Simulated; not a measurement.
A set of 12 reactions (silylene extrusion), with CCSD(T)/CBS values in kJ/mol:

| reaction | ΔE |
| --- | --- |
| `[F][GeH2][CH2][SiH3]` → `[CH3][GeH2][F]` + `[SiH2]` | 237.9 |
| `F[SiH](Cl)C(F)(F)F` → `FC(F)(F)Cl` + `F[SiH]` | 344.2 |
| `CO[Si](O)([SiH3])Br` → `CO[SiH3]` + `O[Si]Br` | 160.4 |
| `N[SiH2][SiH](F)Br` → `N[SiH](F)Br` + `[SiH2]` | 199.1 |
| `F[SiH](Cl)C(F)(F)F` → `FC(F)(F)F` + `[SiH]Cl` | 330.9 |
| `O[SiH2]C[Si](O)(O)O` → `C[Si](O)(O)O` + `O[SiH]` | 209.1 |
| `[SiH3]C1BN1` → `B1CN1` + `[SiH2]` | 231.2 |
| `C[Si](N)(O)Br` → `CBr` + `N[Si]O` | 314.1 |
| `O[SiH2]C[Si](O)(O)O` → `OC[Si](O)(O)O` + `[SiH2]` | 466.9 |
| `[SiH3]C1(S)CO1` → `SC1CO1` + `[SiH2]` | 227.9 |
| `C[Si](N)(N)S` → `C[Si]N` + `NS` | 404.0 |
| `C[SiH](S)CCl` → `CCl` + `C[Si]S` | 167.4 |

Program: an electronic-structure code. Geometries: PBE0-D4/def2-TZVP. ΔE: electronic, gas phase. CCSD(T)/CBS adds triple-zeta CCSD(T) − MP2 to the extrapolated MP2 energy (def2 sets, frozen cores). This one scheme is used for every species. Functionals use def2-TZVPP. For Br, Ge outer-core shells are correlated without core-valence functions, which leaves a few kJ/mol of doubt a bond. Scalar relativity is left out up to krypton. One conformer a species, not always the lowest.

Give the mean, mean absolute and largest difference (level minus CCSD(T)/CBS, kJ/mol) for: ωB97X-V, ωB97M-V, B2PLYP, PBE, r2SCAN, PBE0, HF/def2-TZVPP, MP2/def2-TZVPP, CCSD(T)/def2-TZVPP, HF/def2-QZVPP, MP2/def2-QZVPP, SCS-MP2/def2-QZVPP, MP2/CBS(def2), CCSD/CBS(def2). (Best estimate.)

The program gave:
| level | mean | mean absolute | largest |
| --- | --- | --- | --- |
| ωB97X-V | 6.1 | 6.1 | 12.0 |
| ωB97M-V | -8.1 | 8.1 | -15.3 |
| B2PLYP | -11.4 | 11.4 | -19.4 |
| PBE | -16.5 | 17.9 | -35.1 |
| r2SCAN | 11.9 | 11.9 | 20.2 |
| PBE0 | -3.3 | 6.2 | -16.8 |
| HF/def2-TZVPP | -21.5 | 21.5 | -32.1 |
| MP2/def2-TZVPP | 11.6 | 11.6 | 20.8 |
| CCSD(T)/def2-TZVPP | -8.2 | 8.2 | -14.8 |
| HF/def2-QZVPP | -21.1 | 21.1 | -30.1 |
| MP2/def2-QZVPP | 16.5 | 16.5 | 27.1 |
| SCS-MP2/def2-QZVPP | 3.4 | 4.4 | 7.5 |
| MP2/CBS(def2) | 19.8 | 19.8 | 30.8 |
| CCSD/CBS(def2) | -3.3 | 3.3 | -6.9 |

The largest T1 diagnostic in the set is 0.016, for `O[SiH]` (customary mark 0.02).

CCSD(T)/CBS is a level of theory with its own doubt, and the functionals carry their triple-zeta basis error, so these figures describe this set and don't rank the functionals.

Wall-clock times of runs on species here (3 to 15 atoms): PBE0-D4/def2-TZVPP single point (30 runs), 0.25 to 10 s each on 2 to 4 threads, plus one NVIDIA H100 GPU for 2 of the runs; CCSD(T)/def2-QZVPP single point (9 runs), 2.1 s to 8.6 min each on 2 to 4 threads, plus one NVIDIA H100 GPU for 3 of the runs; MP2/def2-QZVPP single point (21 runs), 3.9 to 44 s each on 2 to 4 threads, plus one NVIDIA H100 GPU for 3 of the runs; PBE0-D4/def2-TZVP vibrational analysis (23 runs), 0.9 s to 4.3 min each on 2 to 4 threads. They ran on various AMD EPYC, Arm Neoverse and Intel Xeon processors (where recorded). Some hosts and some GPUs were shared, and the program was a development build.
